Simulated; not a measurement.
One start relaxed at several levels (unnamed code in def2-TZVP with def2 ECPs; no orbitals frozen; the program runs unrestricted): ReH3, multiplicity 5.

```xyz
4

Re     0.0027    -0.0084     0.0044
H      1.8163     0.0069     0.0444
H     -0.9117     1.5945    -0.0042
H     -0.9073    -1.5930    -0.0445
```
Charge 0, spin multiplicity 5.

CCSD(T) started from a stationary point reached with PBE0/def2-TZVP with def2 ECPs. The start has about Cs symmetry, which a relaxation tends to keep; saddle points are then followed down their imaginary modes, and whether a run stops on one can hang on numerical noise. Bonds are judged by distance (1.2 times the sum of covalent radii, 1.32 for bridging hydrogen, 1.5 where pieces are held stiffly; atoms across a flat four-ring of two O, N, S or halogen bridges, and doubly bridged s-block atoms, are not joined).

The multiplicity alone is fixed; the levels may sit in different spatial states.

| level | first stationary point | lowering from it (kcal/mol) | final structure | point group | Re–H bonds (Å) | lowest mode (cm⁻¹) | rough cost (core-s, shared machine) |
|---|---|---|---|---|---|---|---|
| PBE | first-order saddle, 165i cm⁻¹ | 0.2 | same bonds, pyramidal, angles summing to 349° | Cs | 1.686 to 1.753 | 270 | 100 |
| r2SCAN | first-order saddle, 118i cm⁻¹ | 0.0 | same bonds, slightly pyramidal, with angles of 76°, 140° and 140° | Cs | 1.684 to 1.762 | 177 | 200 |
| B3LYP (VWN5) | minimum | 0.0 | same bonds, planar with angles of 84°, 138° and 138° | C2v | 1.688 to 1.767 | 89 | 80 |
| PBE0 | first-order saddle, 65i cm⁻¹ | 0.0 | same bonds, very slightly pyramidal, with angles of 79°, 140° and 140° | Cs | 1.681 to 1.763 | 91 | 200 |
| CCSD(T) | minimum | 0.0 | ___ | C2v | ___ | ___ | 1000 (from a pre-relaxed start) |

Task: Estimate the withheld CCSD(T) entries.

Result: 
- CCSD(T), final structure: same bonds, planar with angles of 80°, 140° and 140°
- CCSD(T), Re–H bonds (Å): 1.687 to 1.770
- CCSD(T), lowest mode (cm⁻¹): 244

Spin–orbit coupling is left out, which matters for heavy atoms.
PBE: At this level the state lies 0.50 kcal/mol above the end found at multiplicity 3.
PBE, B3LYP (VWN5): At the end point <S²> = 6.02.
r2SCAN, PBE0, CCSD(T): No other multiplicity that converged ends lower.
r2SCAN: At the end point <S²> = 6.04.
B3LYP (VWN5): At this level the state lies 0.27 kcal/mol above the end found at multiplicity 3.
PBE0: At the end point <S²> = 6.03.
CCSD(T): <S²> of the reference determinant is 6.12 against 6.00 for a pure state.
CCSD(T): Frozen orbitals beyond the core potentials: 0.
